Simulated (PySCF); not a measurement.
HOMO–LUMO gap of the Kohn–Sham levels of molecules with a metal or metalloid centre, at PBE and at PBE0.

Values in eV, from PySCF. Where two bases are given, the first is that of PBE. PBE0 is a level with its own limits.

| system | basis | PBE | PBE0 | PBE − PBE0 |
|---|---|---|---|---|
| Ge(Me)(NH2)3 singlet | def2-TZVP | 5.01 | 7.28 | -2.27 |
| Al(Me)(OH)2(OH2) singlet | def2-TZVP | 5.61 | 7.90 | -2.29 |
| Ga(OH)3(NH3) singlet | def2-TZVP | 5.18 | 7.77 | -2.58 |
| Ge(H)3(OEt) singlet | def2-TZVP | 5.62 | 8.02 | -2.40 |
| Sn(H)3(NH2) singlet | def2-TZVP | 4.80 | 6.98 | -2.18 |
| Ga(Et)(NH2)(NMe2) singlet | def2-SVP | 4.04 | 6.13 | -2.09 |
| Zn(NH2)(SiH3) singlet | def2-TZVP | 3.92 | 5.95 | -2.03 |
| Sn(OH)(NH2)3 singlet | def2-TZVP | 4.35 | 6.75 | -2.39 |
| Ti(Br)4 singlet | def2-TZVP | 3.08 | 5.06 | -1.98 |
| Al(OH)2(OEt) singlet | def2-TZVP | 5.23 | 7.64 | -2.40 |
| In(H)2(OSiH3) singlet | def2-TZVP | 4.10 | 6.20 | -2.10 |
| Si(CCH)(Me)(OMe)2 singlet | def2-SVP | 5.74 | 8.27 | -2.52 |
| CB(C)[N](C)[GeH3] singlet | def2-SVP | 5.80 | 8.06 | -2.26 |
| OB(O)O[Si](Cl)(Cl)Cl singlet | def2-TZVP | 6.40 | 9.13 | -2.74 |
| Ge(NMe2)2 singlet | def2-SVP | 3.07 | 4.97 | -1.90 |
| Se(NH2)(GeH3) singlet | def2-TZVP | 4.03 | 6.10 | -2.08 |
| Cl[Si](Cl)(Cl)c1ccc([Si](Cl)(Cl)Cl)cc1 singlet | def2-SVP | 4.51 | 6.32 | -1.81 |
| Cl[Si](Cl)(Cl)[SiH2][GeH3] singlet | def2-TZVP | 5.48 | 7.41 | -1.93 |
| Al2(mu-NH2)2(F)4 singlet | def2-TZVP | 6.99 | 9.53 | -2.54 |
| Si(H)2(Me)(OtBu) singlet | def2-SVP | 6.62 | 9.00 | -2.37 |
| Ge(H)(OEt)2(NH2) singlet | def2-SVP | 6.25 | 8.76 | -2.51 |
| Si(H)2(F)(Br) singlet | def2-TZVP | 6.43 | 8.60 | -2.17 |
| B(Cl)(OH)(NH2) singlet | def2-TZVP | 6.56 | 8.85 | -2.29 |
| CC(=O)[SiH2]C[SiH3] singlet | def2-TZVP | 3.11 | 5.68 | -2.57 |

The mean difference from PBE0 is -2.27 eV (median -2.28) and the mean absolute one 2.27 eV (median 2.28); PBE lies above in 0 and below in 24 of 24 cases. It is closest for Cl[Si](Cl)(Cl)c1ccc([Si](Cl)(Cl)Cl)cc1 singlet (-1.81), Ge(NMe2)2 singlet (-1.90), Cl[Si](Cl)(Cl)[SiH2][GeH3] singlet (-1.93) and furthest off for OB(O)O[Si](Cl)(Cl)Cl singlet (-2.74), Ga(OH)3(NH3) singlet (-2.58), CC(=O)[SiH2]C[SiH3] singlet (-2.57).
